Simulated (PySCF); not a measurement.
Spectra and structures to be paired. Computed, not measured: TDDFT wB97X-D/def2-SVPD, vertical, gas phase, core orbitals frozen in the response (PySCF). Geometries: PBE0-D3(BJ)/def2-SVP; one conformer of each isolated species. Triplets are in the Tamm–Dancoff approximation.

A. `C=C(CCl)OC(=O)CC`
B. `C#C[C@H]1CCC(=O)OC1`
C. `CCCB(Cl)Cl`

Lowest singlet levels (six at most, fewer where fewer were computed) with oscillator strengths:

1. 218 nm (f 0.001); 188 nm (f 0.000); 181 nm (f 0.001); 180 nm (f 0.001); 162 nm (f 0.079); 158 nm (f 0.050)
2. 217 nm (f 0.002); 194 nm (f 0.222); 180 nm (f 0.004); 177 nm (f 0.027); 172 nm (f 0.102); 166 nm (f 0.091); T1 4.23 eV
3. 204 nm (f 0.007); 199 nm (f 0.000); 171 nm (f 0.108); 164 nm (f 0.030); 159 nm (f 0.117); 153 nm (f 0.053); T1 5.69 eV

Question: Match each spectrum to its molecule.

Answer: 1 = B, 2 = A, 3 = C.
- A: S1 at 5.72 eV, HOMO-1→LUMO (56%), HOMO-1→LUMO+1 (30%); Löwdin shares by element: HOMO carbon 64% or more, oxygen 15% or more, chlorine 5% (atoms not listed hold the other 16%); LUMO carbon 50% or more, chlorine 14% (atoms not listed hold the other 36%); HOMO -9.45 and LUMO 1.01 eV.
- B: S1 at 5.69 eV, HOMO→LUMO (68%), HOMO→LUMO+1 (21%); Löwdin shares by element: HOMO oxygen 69%, carbon 20% or more; LUMO carbon 35% or more, oxygen 25% (atoms not listed hold the other 40%); HOMO -9.88 and LUMO 1.61 eV.
- C: S1 at 6.07 eV, HOMO→LUMO (96%); Löwdin shares by element: HOMO chlorine 45%, carbon 20% or more, boron 15% (atoms not listed hold the other 20%); LUMO boron 45%, chlorine 36%, carbon 10% or more; HOMO -10.74 and LUMO 0.51 eV.
A and B have S1 within 0.03 eV of each other; their strongest listed levels stand at 6.39 eV (f 0.222) and 7.66 eV (f 0.079).

Time and hardware: 3 timed runs behind this (TDDFT wB97X-D/def2-SVPD; inputs of 13 to 18 atoms) needed 37 s to 6.8 min of wall time each, on one thread of AMD EPYC 7R43 or Arm Neoverse V1 (where recorded). Some hosts were shared with other jobs, which can slow a run.
